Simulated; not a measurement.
Harmonic frequencies (cm⁻¹) at PBE0-D4/def2-TZVP from the program: 73, 263, 436, 857, 903, 1098, 1106, 1239, 1327, 1386, 1406, 1477, 1486, 2913, 2926, 3054, 3132, 3140.

Question: Which molecule is it?
A. `CC[O]`•
B. `C[N][Si](F)(F)F`•
C. `[CH2][Si](O)(F)F`•
D. `[CH2]OC`•

Answer: A.

Wall times of runs on species here: PBE0-D4/def2-TZVP vibrational analysis (4 runs), 73 s to 7.9 min each. They ran on 2 to 4 threads of Arm Neoverse V2 (where recorded). Some shared hosts; development build.
